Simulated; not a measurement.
trans-[FeBr2(NCMe)4]+ (C8H12Br2FeN4⁺), 27 atoms. Hardware: 2 threads of AMD EPYC 7R13 on a shared host and a share (18 GiB) of an NVIDIA H100 80GB HBM3.

Correlated methods freeze 35 core orbitals; core or outer-core shells of Br, Fe are correlated, in sets that lack core-valence functions. Single mean-field runs in def2-TZVP are fitted with def2-universal-jkfit.

(1) How many basis functions does each of these runs have, and roughly what does it cost? MP2/def2-SVP, charge 1 sextet, energy, from earlier orbitals; PBE-D4/def2-SVP, charge 1 sextet, relaxation, 5 steps; PBE-D4/def2-SVP, charge 1 sextet, energy, from earlier orbitals; PBE0-D4/def2-SVP, charge 1 sextet, energy, from earlier orbitals; LDA (SPW92)/def2-TZVP, charge 1 sextet, energy, from earlier orbitals; PBE-D4/def2-SVP, charge 1 sextet, energy with a search over starts; HF/STO-3G, charge 1 sextet, energy; RPA@PBE/def2-SVP, charge 1 sextet, energy, from earlier orbitals; r2SCAN-D4/def2-TZVP, charge 1 sextet, energy, from earlier orbitals; PBE0-D4/def2-TZVP, charge 1 sextet, energy, from earlier orbitals; PBE-D4/def2-TZVP, charge 1 sextet, energy and forces, from earlier orbitals.

Results:

(1) Other jobs shared the machine, so times can vary by a factor of up to 3.

| run | functions | fitting or Cholesky vectors | wall time | peak host memory (GiB) |
| --- | --- | --- | --- | --- |
| HF/STO-3G, charge 1 sextet, energy | 126 | 1635 | 5.5 s | 0.74 |
| PBE-D4/def2-SVP, charge 1 sextet, energy, from earlier orbitals | 323 | 3718 | 7 s | 1 |
| LDA (SPW92)/def2-TZVP, charge 1 sextet, energy, from earlier orbitals | 585 | 1920 | 7.5 s | 1 |
| r2SCAN-D4/def2-TZVP, charge 1 sextet, energy, from earlier orbitals | 585 | 1920 | 8.5 s | 1.2 |
| PBE-D4/def2-TZVP, charge 1 sextet, energy and forces, from earlier orbitals | 585 | 1920 | 9 s | 1.1 |
| MP2/def2-SVP, charge 1 sextet, energy, from earlier orbitals | 323 | 3323 | 9.5 s | 0.91 |
| PBE0-D4/def2-SVP, charge 1 sextet, energy, from earlier orbitals | 323 | 3323 | 10 s | 1 |
| RPA@PBE/def2-SVP, charge 1 sextet, energy, from earlier orbitals | 323 | 3323 | 10 s | 1.5 |
| PBE0-D4/def2-TZVP, charge 1 sextet, energy, from earlier orbitals | 585 | 1920 | 11 s | 1.1 |
| PBE-D4/def2-SVP, charge 1 sextet, energy with a search over starts | 323 | 3718 | 21 s | 1.2 |
| PBE-D4/def2-SVP, charge 1 sextet, relaxation, 5 steps | 323 | 3718 | 36 s | 0.98 |
